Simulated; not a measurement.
Co III, configuration [Ne] 3s2 3p4 3d7 4f2 (not the ground configuration).

All-electron calculation, scalar-relativistic Kohn-Sham, TASK exchange with Perdew-Wang LDA correlation, spin-polarised, spherical densities, finite nucleus; open shells are filled with parallel spins first; meta-GGA in the generalised Kohn-Sham scheme; Fermi nuclear charge, rms radius 3.7875 fm. Program: a radial shooting solver on a logarithmic mesh with Libxc functionals.

Energy parts (eV):
| part | energy |
|---|---|
| total | -37691.361 |
| kinetic | 38167.913 |
| electron-nucleus | -89154.780 |
| Hartree | 14854.139 |
| exchange-correlation | -1558.633 |

Orbitals (lengths in bohr, moments of r in powers of bohr; <r^-3> diverges for s and p1/2):
orbital  occ.  eigenvalue (eV)   <r^-3>
1s up       1        -7680.915        -
1s down     1        -7679.370        -
2s up       1        -966.5346        -
2s down     1        -962.2882        -
2p up       3        -835.8057    550.6
2p down     3        -831.6895    552.4
3s up       1        -160.7508        -
3s down     1        -151.4696        -
3p up       3        -122.0757    74.78
3p down     1        -112.4981    71.09
3d up       5         -59.2307    7.700
3d down     2         -49.4613    7.177
4f up       2          -6.6750  0.01763

The highest occupied level is 4f up at -6.675 eV. Spin moment in Bohr magnetons: 7.

Timing: the calculation behind this took 0.29 s of wall time on one thread (processor not recorded).
